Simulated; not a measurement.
Reaction (substitution at a C–O bond): `COC([SiH3])=S` + NH₃ → `NC([SiH3])=S` + CH₃OH

Program: an electronic-structure code. Geometries: PBE0-D4/def2-TZVP. ΔE: electronic, gas phase. CCSD(T)/CBS adds triple-zeta CCSD(T) − MP2 to the extrapolated MP2 energy (def2 sets, frozen cores). This one scheme is used for every species. DFT in def2-TZVPP. B3LYP here is the variant with VWN-RPA as its local correlation; programs differ in this. One conformer a species, not always the lowest.

```json
{"level": "B3LYP-D4", "ΔE (eV)": "-0.44"}
{"level": "B2PLYP", "ΔE (eV)": "-0.44"}
```

(1) What does CCSD(T)/CBS give? (An estimate is asked.)

(2) What do rigid-rotor, harmonic-oscillator terms from PBE0-D4/def2-TZVP frequencies (298.15 K, 1 bar) make of the CCSD(T)/CBS value? (Best estimate.)

Largest T1 diagnostic among the species: 0.018.

Answers

(1) The program gave: -0.40 eV. The listed levels differ from it by -0.04, -0.04 eV.

(2) Computed: ΔZPE = +0.04 eV, ΔH = -0.38 eV, ΔS = 8 J/(mol·K), ΔG = -0.41 eV. Modes under 50 cm⁻¹ make the entropy rough.

From r2SCAN to r2SCAN0 (25 % exact exchange), in def2-TZVPP and without D4, ΔE moves by −0.06 eV. In def2-TZVPP, CCSD(T) changes the Hartree–Fock value by +0.21 eV (the triples alone add +0.05 eV) and MP2 changes it by +0.19 eV.

CCSD(T)/CBS has its own doubt, a few kJ/mol and more with outer-core shells, so smaller differences from it don't rank the levels.

Wall times of runs on species here (4 to 11 atoms): PBE0-D4/def2-TZVPP single point (4 runs), 0.46 to 4.2 s each; PBE0-D4/def2-TZVP vibrational analysis (4 runs), 7.5 s to 2.5 min each. They ran on 2 to 4 threads of AMD EPYC 7R13 or Arm Neoverse V1 (where recorded). Some hosts were shared, so the times are rough. The program was a development build.
